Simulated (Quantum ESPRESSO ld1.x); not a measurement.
Results of a calculation; reference values are marked as such.
All-electron atom: the cerium ion Ce2+ in [Xe] 4f1 5d(up 1, down 0) (not the ground configuration). Code: ld1.x of Quantum ESPRESSO 7.5. Model: scalar-relativistic Kohn-Sham, LDA (Slater exchange, Perdew-Wang correlation), spin-polarised, spherical densities, point nucleus, Perdew-Zunger self-interaction correction; open shells are filled with parallel spins first.

Normalised radial functions P(r) = r R(r), r in bohr:

r         4d down    5s up    5d up
0.002086   0.0000   0.0637   0.0000
0.002782   0.0001   0.0791   0.0000
0.003741   0.0002   0.0971   0.0001
0.004989   0.0005   0.1158   0.0001
0.006708   0.0010   0.1342   0.0003
0.008947   0.0023   0.1477   0.0007
0.01203    0.0050   0.1509   0.0015
0.01604    0.0108   0.1358   0.0031
0.02157    0.0233   0.0921   0.0067
0.02877    0.0475   0.0166   0.0137
0.03868    0.0947  -0.0892   0.0274
0.05159    0.1755  -0.1927   0.0507
0.06936    0.3067  -0.2440   0.0884
0.09251    0.4784  -0.1769   0.1375
0.1244     0.6567   0.0318   0.1874
0.1659     0.7308   0.2742   0.2050
0.223      0.5606   0.3460   0.1488
0.2975     0.0765   0.0888   0.0014
0.3999    -0.6230  -0.3563  -0.1977
0.5334    -1.1624  -0.5190  -0.3160
0.7172    -1.2592  -0.1125  -0.2360
0.9565    -0.9326   0.5614   0.0437
1.286     -0.4727   0.9526   0.4003
1.715     -0.1634   0.8272   0.6397
2.306     -0.0332   0.4438   0.6782
3.076     -0.0038   0.1503   0.5329
4.135     -0.0002   0.0272   0.3008
5.515     0.0000   0.0024   0.1160
7.415     0.0000   0.0001   0.0252

4d down: eigenvalue -135.12 eV, 1 radial node at r = 0.308 bohr, <r> = 0.745 bohr, 90 % of the charge inside 1.12 bohr. 5s up: eigenvalue -59.628 eV, 4 radial nodes at r = 0.0303, 0.120, 0.316, 0.754 bohr, <r> = 1.52 bohr, 90 % of the charge inside 2.18 bohr. 5d up: eigenvalue -18.802 eV, 2 radial nodes at r = 0.298, 0.922 bohr, <r> = 2.53 bohr, 90 % of the charge inside 3.83 bohr.

Run time: the calculation behind this took 4.1 s (wall time) on one thread (processor not recorded).
